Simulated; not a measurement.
Results of a calculation; reference values are marked as such.
H I, configuration 1s1.

Level of theory: scalar-relativistic Kohn-Sham, r2SCAN, spin-unpolarised, spherical densities, finite nucleus; meta-GGA in the generalised Kohn-Sham scheme; Gaussian nuclear charge, rms radius 0.8783 fm; without spin polarisation the odd electron is poorly described (a radial shooting solver on a logarithmic mesh with Libxc functionals).

Energy parts (eV):
| part | energy |
|---|---|
| total | -12.323 |
| kinetic | 12.003 |
| electron-nucleus | -25.540 |
| Hartree | 7.867 |
| exchange-correlation | -6.653 |

Orbitals (lengths in bohr, moments of r in powers of bohr; <r^-3> diverges for s and p1/2):
orbital,occ.,eigenvalue (eV),<r^-3>
1s,1,-6.6505,-

The highest occupied level is 1s at -6.650 eV. For comparison, the ionisation energy in NIST's Atomic Spectra Database is 13.598 eV (theoretical). In exact Kohn-Sham theory the highest level is minus the ionisation energy, but local and semilocal functionals leave it too shallow, through self-interaction and a potential that decays too fast; potentials with the right tail come closer. The electron density at the nucleus is 0.2837 e/bohr^3 (large components only).

The run behind this needed 0.04 s on one thread (processor not recorded).
